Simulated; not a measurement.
A set of 12 reactions (ligand exchange), with CCSD(T)/CBS values in kJ/mol:

| reaction | ΔE |
| --- | --- |
| `C[SiH]([SiH3])[AsH2]` + HI → `C[SiH]([SiH3])I` + `[AsH3]` | -61.0 |
| `O[SiH](O)C[SiH](Cl)Cl` + `O[SiH3]` → `[SiH3]O[SiH](Cl)Cl` + `C[SiH](O)O` | -102.7 |
| `C[SiH2][SiH2][SeH]` + `[SH][GaH2]` → `C[SiH2][S][GaH2]` + `[SiH3][SeH]` | -61.8 |
| `CO[SiH2]CN` + NH₃ → `NC[SiH2]N` + CH₃OH | 45.7 |
| `OC[SiH](F)F` + `[NH2][GeH3]` → `F[SiH](F)[NH][GeH3]` + CH₃OH | -105.0 |
| `B[Se][SiH2]Cl` + `C[O][AlH][NH2]` → `B[NH][AlH][O]C` + `Cl[SiH2][SeH]` | -31.4 |
| `C[CH2][GeH2][CH3]` + HCl → `C[CH2][GeH2][Cl]` + CH₄ | -98.6 |
| `[CH3][Ti]([NH2])([OH])[F]` + H–F → `[NH2][Ti]([OH])([F])[F]` + CH₄ | -187.1 |
| `C[CH2][Al]([NH2])[OH]` + H₂S → `[NH2][Al]([OH])[SH]` + `CC` | -123.8 |
| `[OH][GeH2][SH]` + H₂Se → `[OH][GeH2][SeH]` + H₂S | -11.4 |
| `C[SiH2][SiH2][SiH2]F` + HCl → `C[SiH2][SiH2]Cl` + `F[SiH3]` | -90.7 |
| `COB(F)[CH2][AlH2]` + H–F → `COB(F)F` + `[CH3][AlH2]` | -108.8 |

Computed with an electronic-structure code on PBE0-D4/def2-TZVP structures; ΔE is electronic, products minus reactants. CBS: MP2 limit from def2 TZ/QZ plus the TZ coupled-cluster correction, frozen cores. This one scheme is used for every species. Functionals use def2-TZVPP. B3LYP here is the variant with VWN-RPA as its local correlation; programs differ in this. Elements past krypton have def2 core potentials. For As, Ga, Ge, I, Se, Ti outer-core shells are correlated without core-valence functions, which leaves a few kJ/mol of doubt a bond. Scalar relativity is left out up to krypton. One conformer a species, not always the lowest.

(1) Give the mean, mean absolute and largest difference (level minus CCSD(T)/CBS, kJ/mol) for: PBE-D4, r2SCAN-D4, B3LYP-D4, ωB97X-V, B2PLYP, PBE, B3LYP, HF/def2-TZVPP, MP2/def2-TZVPP, SCS-MP2/def2-TZVPP, CCSD/def2-TZVPP, CCSD(T)/def2-TZVPP, HF/def2-QZVPP, SCS-MP2/def2-QZVPP. (Estimate.)

The largest T1 diagnostic in the set is 0.024, for `[NH2][Ti]([OH])([F])[F]` (customary mark 0.02).

CCSD(T)/CBS is a level of theory with its own doubt, and the functionals carry their triple-zeta basis error, so these figures describe this set and don't rank the functionals.

Results:

(1) The calculation gave: 
| level | mean | mean absolute | largest |
| --- | --- | --- | --- |
| PBE-D4 | 3.9 | 9.0 | -19.7 |
| r2SCAN-D4 | -2.7 | 6.4 | -28.0 |
| B3LYP-D4 | -2.0 | 5.1 | -20.7 |
| ωB97X-V | -2.1 | 4.6 | -22.3 |
| B2PLYP | -4.5 | 5.5 | -23.6 |
| PBE | 2.1 | 9.1 | -23.7 |
| B3LYP | -4.8 | 7.5 | -27.0 |
| HF/def2-TZVPP | -14.2 | 15.2 | -37.5 |
| MP2/def2-TZVPP | -1.9 | 2.7 | -7.2 |
| SCS-MP2/def2-TZVPP | -3.6 | 4.1 | -10.4 |
| CCSD/def2-TZVPP | -1.2 | 3.0 | -8.9 |
| CCSD(T)/def2-TZVPP | 0.2 | 2.8 | -9.0 |
| HF/def2-QZVPP | -14.7 | 15.7 | -37.8 |
| SCS-MP2/def2-QZVPP | -3.9 | 4.5 | -11.9 |

Wall times of runs on species here (2 to 14 atoms): PBE-D4/def2-TZVPP single point (43 runs), 0.2 to 14 s each on 2 to 4 threads, plus one NVIDIA H100 GPU for 3 of the runs; r2SCAN-D4/def2-TZVPP single point (43 runs), 0.45 to 17 s each on 2 to 4 threads, plus one NVIDIA H100 GPU for 3 of the runs; MP2/def2-QZVPP single point (29 runs), 3.4 to 52 s each on 2 to 4 threads, plus one NVIDIA H100 GPU for 4 of the runs; PBE0-D4/def2-TZVP vibrational analysis (30 runs), 1.2 s to 7.8 min each on 2 to 4 threads, plus one NVIDIA H100 GPU for 2 of the runs. They ran on various AMD EPYC, Arm Neoverse and Intel Xeon processors (where recorded). Some hosts and some GPUs were shared, and the program was a development build.
